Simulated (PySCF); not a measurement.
Series: adamantane-like sesquioxide and sesquichalcogenide cages. Isolated molecules, 0 K electronic values unless said otherwise. Each species was relaxed from one start; no search for lower structures was made at this level. Multiplicities of some members were assumed. In the def2 sets, heavy atoms carry core potentials.

The four lowest singlet excitations (Tamm–Dancoff). These are ωB97X-D3(BJ)/def2-SVP // B3LYP-D3(BJ)/def2-SVP in PySCF values and carry that method's errors. Excitations are Tamm–Dancoff values on a coarser integration grid. The basis has no diffuse functions, so Rydberg states are missing or too high.

```
state  energy (eV)  wavelength (nm)  oscillator strength
-----  -----------  ---------------  -------------------
S1            3.51              354                0.000
S2            3.51              354                0.000
S3            3.51              354                0.000
S4            4.04              307                0.050
```

Q: Identify which member gives these states.
A) Y4O6
B) In4O6
C) Ga4O6

A: C, Ga4O6
